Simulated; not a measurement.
Computed with an electronic-structure code on PBE0-D4/def2-TZVP structures; ΔE is electronic, products minus reactants. CCSD(T)/CBS is the MP2 limit (def2-TZVPP, def2-QZVPP) plus CCSD(T) − MP2 in def2-TZVPP, frozen cores. This one scheme is used for every species. Functionals use def2-TZVPP. One conformer a species, not always the lowest.

Consider the ligand exchange at the Si–O bond: `[SiH3]O[Si]S` + `CO[Si](O)(O)O` → `CO[Si](O)(O)O[SiH3]` + `O[Si]S`.

`[SiH3]O[Si]S`:

Z-matrix (Å, degrees):
```
Si
O 1 1.648
H 1 1.483 2 108.6
H 1 1.486 2 110.3 3 120.3
H 1 1.483 2 108.6 3 -119.5
Si 2 1.649 1 141.5 3 -119.9
S 6 2.159 2 100.2 1 179.8
H 7 1.345 6 95.5 2 0.0
```

`CO[Si](O)(O)O`:

```xyz
12

C     0.024    1.721    0.780
O     0.202    0.333    0.947
Si    0.012   -0.748   -0.252
O     0.343   -2.161    0.496
O    -1.476   -0.704   -0.922
O     0.974   -0.455   -1.537
H     0.208    2.205    1.740
H    -0.995    1.959    0.457
H     0.722    2.129    0.041
H     0.282   -2.950   -0.045
H    -2.213   -0.868   -0.333
H     1.917   -0.461   -1.372
```

`CO[Si](O)(O)O[SiH3]`:

Z-matrix (Å, degrees):
```
C
O 1 1.411
H 1 1.094 2 111.2
H 1 1.095 2 111.2 3 -121.4
H 1 1.091 2 108.2 3 119.4
Si 2 1.626 1 124.3 3 57.4
O 6 1.627 2 106.5 1 -171.7
O 6 1.630 2 114.5 1 68.8
O 6 1.620 2 108.5 1 -48.7
H 7 0.958 6 116.7 2 32.6
H 8 0.958 6 117.1 2 77.4
Si 9 1.639 6 142.2 2 151.3
H 12 1.485 9 110.0 6 -81.7
H 12 1.484 9 107.7 6 159.3
H 12 1.485 9 110.9 6 39.5
```

`O[Si]S`:

Cartesian coordinates in Å:
```
O -0.556 -1.218 -0.417
Si 0.749 -0.998 0.562
S 0.949 1.163 0.712
H -1.058 -0.490 -0.794
H -0.083 1.543 -0.063
```

| level | ΔE (kJ/mol) |
| --- | --- |
| ωB97X-V | -12.0 |
| PBE | -9.0 |
| HF/CBS(def2) | -13.8 |
| MP2/CBS(def2) | -9.5 |

Problem. What does CCSD(T)/CBS give? (An estimate is asked.)

Solution. The calculation gave: -10.9 kJ/mol. The listed levels differ from it by -1.1, 1.9, -2.9, 1.4 kJ/mol.

Largest T1 diagnostic among the species: 0.015.

CCSD(T)/CBS has its own doubt, a few kJ/mol and more with outer-core shells, so smaller differences from it don't rank the levels.

Wall-clock times of runs on species here (5 to 15 atoms): PBE0-D4/def2-TZVPP single point (4 runs), 2 to 3.4 s each on 2 to 4 threads, plus one NVIDIA H100 GPU for one of the runs; CCSD(T)/def2-TZVPP single point (4 runs), 1.8 s to 6 min each on 2 to 4 threads, plus one NVIDIA H100 GPU for 2 of the runs; PBE0-D4/def2-TZVP relaxation (4 runs), 22 s to 2.6 min each on 2 to 4 threads, plus one NVIDIA H100 GPU for one of the runs; CCSD(T)/def2-QZVPP single point (2 runs), 8 s to 9 min each on 2 threads, plus one NVIDIA H100 GPU for one of the runs. They ran on AMD EPYC 7R13 or Arm Neoverse V2 (where recorded). Some hosts and some GPUs were shared, and the program was a development build.
